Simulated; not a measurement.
Reaction (ligand exchange at the Si–C bond): `C[Si](C)(N)F` + CH₃OH → `CO[Si](C)(N)F` + CH₄

Isolated molecules relaxed with PBE0-D4/def2-TZVP; ΔE leaves out vibrations. CCSD(T)/CBS adds triple-zeta CCSD(T) − MP2 to the extrapolated MP2 energy (def2 sets, frozen cores). This one scheme is used for every species. DFT in def2-TZVPP. B3LYP here is the variant with VWN-RPA as its local correlation; programs differ in this. One conformer a species, not always the lowest.

| level | ΔE (kcal/mol) | difference from CCSD(T)/CBS |
| --- | --- | --- |
| r2SCAN-D4 | -28.4 | -0.5 |
| B3LYP-D4 | -28.8 | -0.9 |
| ωB97X-V | -27.8 | 0.1 |
| B2PLYP | -28.7 | -0.8 |
| r2SCAN | -28.2 | -0.3 |
| SCS-MP2/def2-TZVPP | -28.9 | -1.0 |
| CCSD(T)/def2-TZVPP | -28.2 | -0.3 |
| HF/def2-QZVPP | -31.2 | -3.3 |
| HF/CBS(def2) | -31.3 | -3.4 |
| MP2/CBS(def2) | -28.2 | -0.3 |
| CCSD(T)/CBS | -27.9 | 0 |

Largest T1 diagnostic among the species: 0.011.

From PBE to PBE0 (25 % exact exchange), in def2-TZVPP and without D4, ΔE moves by −0.9 kcal/mol. In def2-TZVPP, CCSD(T) changes the Hartree–Fock value by +2.8 kcal/mol (the triples alone add +0.2 kcal/mol) and MP2 changes it by +2.5 kcal/mol.

CCSD(T)/CBS has its own doubt, a few kJ/mol and more with outer-core shells, so smaller differences from it don't rank the levels.

Wall-clock times of runs on species here (5 to 14 atoms): PBE0-D4/def2-TZVPP single point (4 runs), 0.25 to 2.6 s each on 2 to 4 threads, plus one NVIDIA H100 GPU for one of the runs; CCSD(T)/def2-QZVPP single point (2 runs), 4.8 to 87 s each on 2 threads. They ran on AMD EPYC 7R13 or Intel Xeon at 2.8 GHz (where recorded). Some hosts and some GPUs were shared, and the program was a development build.
